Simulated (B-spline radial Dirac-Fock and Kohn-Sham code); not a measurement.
Method: Dirac-Fock orbitals of the configuration average with a finite nucleus. Computed with a B-spline atomic structure program.

Q: This computed X-ray form factor belongs to an atom or ion in its tabulated ground configuration. Which?

```
sin θ/λ (Å⁻¹)      f₀
         0.06  32.983
         0.11  32.943
         0.14  32.907
         0.17  32.863
         0.32  32.521
         0.39  32.293
         0.48  31.940
         0.91  29.475
         1.12  27.936
```

A: Db⁷²⁺, with 33 electrons in [Ar] 3d10 4s2 4p3. f₀ tends to the number of electrons as s goes to zero, which the first rows give only roughly, and the rate of fall reflects the nuclear charge, 105.

Q: This computed X-ray form factor belongs to an atom or ion in its tabulated ground configuration. Which?

```tsv
sin θ/λ (Å⁻¹)	f₀
0.05	53.923
0.15	53.314
0.4	49.393
0.5	47.062
0.6	44.443
1	33.121
1.6	20.798
3	11.706
3.5	9.720
```

A: Ra³⁴⁺, with 54 electrons in [Kr] 4d10 4f8. f₀ tends to the number of electrons as s goes to zero, which the first rows give only roughly, and the rate of fall reflects the nuclear charge, 88.
